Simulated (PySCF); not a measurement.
A PySCF script (with the pyscf-properties extension) for the NMR shieldings of `C[BH2-][O+]1CC[C@@H](Br)C1`, C5H12BBrO, on a GFN2-xTB geometry:

```python
import basis_set_exchange as bse
import numpy as np
from pyscf import gto, dft
from pyscf.prop import nmr

atoms = """
C     2.503092   -0.688399   -0.561951
B     1.546868    0.333318    0.239355
O     0.112914    0.396399   -0.673434
C    -0.804723    1.399991   -0.256429
C    -1.630987    0.773832    0.873818
C    -1.508317   -0.730839    0.602557
Br   -3.232939   -1.601531    0.295640
C    -0.627087   -0.809685   -0.651726
H     2.250242   -1.740918   -0.429769
H     2.510648   -0.485350   -1.631937
H     3.527665   -0.575435   -0.214721
H     1.218047   -0.028951    1.326978
H     1.908251    1.463077    0.192334
H    -0.237069    2.273810    0.055296
H    -1.442081    1.656649   -1.111996
H    -2.662246    1.122411    0.856628
H    -1.198533    1.016130    1.843651
H    -1.060573   -1.260478    1.441962
H    -1.247031   -0.857097   -1.556893
H     0.068714   -1.646256   -0.642400
"""
names = dict.fromkeys(["C", "B", "O", "Br", "H"], "pcSseg-1")
basis = {el: gto.basis.parse(bse.get_basis(n, elements=[el], fmt="nwchem")) for el, n in names.items()}
mol = gto.M(atom=atoms, basis=basis, charge=0, verbose=0)
mf = dft.RKS(mol, xc="PBE0")
mf.grids.level = 2
mf.grids.alignment = dft.numint.BLKSIZE   # the property module wants whole blocks of grid points
mf.conv_tol = 1e-9
mf.kernel()

calc = nmr.RKS(mf)   # GIAO
C = mf.mo_coeff
Co = C[:, mf.mo_occ > 0]
resp = mf.gen_response(singlet=True, hermi=2)
def vind(x):   # induced exchange potential for any number of trial vectors
    d = np.einsum("pi,xij,qj->xpq", C, 2 * x.reshape(-1, C.shape[1], Co.shape[1]), Co, optimize=True)
    return np.einsum("xpq,pi,qj->xij", resp(d - d.transpose(0, 2, 1)), C, Co, optimize=True).ravel()
mo1, _ = nmr.rhf.solve_mo1(calc, with_cphf=vind)
sigma = calc.kernel(mo1)
for i, s in enumerate(sigma):   # ppm
    print("%2d %-2s %9.2f" % (i, mol.atom_pure_symbol(i), np.trace(s) / 3))
```

Question: Give the expected output.

Answer: 
```
 0 C     183.50
 1 B      91.18
 2 O     254.73
 3 C     110.01
 4 C     147.54
 5 C     131.81
 6 Br   2140.62
 7 C     106.56
 8 H      31.61
 9 H      31.61
10 H      31.66
11 H      28.40
12 H      28.44
13 H      27.15
14 H      27.57
15 H      29.56
16 H      28.51
17 H      27.04
18 H      28.02
19 H      26.76
```

These numbers come from an equivalent density-fitted implementation of the same equations, which agrees with the script to about 0.01 ppm for H and up to a few tenths of a ppm for heavy atoms, so last digits may differ.

Relativistic effects, spin–orbit coupling among them, are left out; they matter for Br and for the light atoms bonded to it.

Size and cost of the density-fitted run: 220 basis functions, 90 s wall time on 1 thread of an Arm Neoverse N1, shared host; peak memory 1.1 GiB.
